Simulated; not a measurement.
`FC[CH](F)[GeH3]` + NH₃ → `N[CH](F)[GeH3]` + `CF`  (substitution at a C–C bond)

Program: an electronic-structure code. Geometries: PBE0-D4/def2-TZVP. ΔE: electronic, gas phase. CCSD(T)/CBS adds triple-zeta CCSD(T) − MP2 to the extrapolated MP2 energy (def2 sets, frozen cores). This one scheme is used for every species. Functionals use def2-TZVPP. B3LYP here is the variant with VWN-RPA as its local correlation; programs differ in this. For Ge outer-core shells are correlated without core-valence functions, which leaves a few kJ/mol of doubt a bond. Scalar relativity is left out up to krypton. One conformer a species, not always the lowest.

| level | ΔE (kcal/mol) | difference from CCSD(T)/CBS |
| --- | --- | --- |
| PBE-D4 | 2.2 | -1.7 |
| B3LYP-D4 | 2.0 | -1.9 |
| ωB97X-V | 2.6 | -1.3 |
| ωB97M-V | 3.1 | -0.8 |
| PBE | 1.9 | -2.0 |
| r2SCAN | 2.8 | -1.1 |
| PBE0 | 2.4 | -1.5 |
| B3LYP | 1.6 | -2.3 |
| HF/def2-TZVPP | 2.0 | -1.9 |
| SCS-MP2/def2-TZVPP | 3.0 | -0.9 |
| CCSD/def2-TZVPP | 3.4 | -0.5 |
| CCSD(T)/def2-TZVPP | 3.5 | -0.4 |
| MP2/def2-QZVPP | 3.7 | -0.2 |
| SCS-MP2/def2-QZVPP | 3.3 | -0.6 |
| MP2/CBS(def2) | 3.9 | 0.0 |
| CCSD/CBS(def2) | 3.9 | 0.0 |
| CCSD(T)/CBS | 3.9 | 0 |

Largest T1 diagnostic among the species: 0.012.

In def2-TZVPP, CCSD(T) changes the Hartree–Fock value by +1.5 kcal/mol (the triples alone add +0.0 kcal/mol) and MP2 changes it by +1.5 kcal/mol.

CCSD(T)/CBS has its own doubt, a few kJ/mol and more with outer-core shells, so smaller differences from it don't rank the levels.

Wall times of runs on species here (4 to 11 atoms): PBE-D4/def2-TZVPP single point (4 runs), 0.7 to 2.6 s each on 2 to 4 threads; MP2/def2-QZVPP single point (2 runs), 12 to 29 s each on 4 threads. They ran on various AMD EPYC, Arm Neoverse and Intel Xeon processors (where recorded). Some hosts were shared with other jobs. The program was a development build.
